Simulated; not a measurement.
Reaction: BSiH4 (SMILES B[SiH2], doublet) → BSiH4 (SMILES [BH][SiH3], doublet)
Each species at its own B3LYP-D3(BJ)/def2-TZVP minimum.

Total energies in hartree. Open shells are spin-unrestricted; no spin-orbit coupling. Correlated methods leave the cores frozen. No relativity.

| species | HF/cc-pV(T+d)Z | CCSD(T)/cc-pV(T+d)Z | HF/cc-pV(Q+d)Z | CCSD(T)/cc-pV(Q+d)Z | CCSDT(Q)/cc-pV(T+d)Z |
|---|---|---|---|---|---|
| 1: BSiH4 (SMILES B[SiH2], doublet) | -315.89900 | -316.16017 | -315.90396 | -316.17702 | -316.16181 |
| 2: BSiH4 (SMILES [BH][SiH3], doublet) | -315.87249 | -316.12323 | -315.87756 | -316.14038 | -316.12479 |

Work out the isomerisation energy (0 K, harmonic B3LYP-D3(BJ) zero-point energies) in kcal/mol: take Hartree-Fock from cc-pV(Q+d)Z, extrapolate the CCSD(T) correlation energy as X^-3 (X = 3, 4), and add CCSDT(Q) - CCSD(T) in cc-pV(T+d)Z. The further terms named in the bracket sum to -0.00195 hartree. 1 hartree = 627.51 kcal/mol.


Species 1: correlation (64·(-0.27306) - 27·(-0.26117))/37 = -0.28174; step -0.00164; E1 = -315.90396 + (-0.28174) + (-0.00164) = -316.18734
Species 2: correlation (64·(-0.26282) - 27·(-0.25074))/37 = -0.27164; step -0.00156; E2 = -315.87756 + (-0.27164) + (-0.00156) = -316.15076
-1·E1 +1·E2 -0.00195 = 0.03463 hartree = 21.7 kcal/mol.
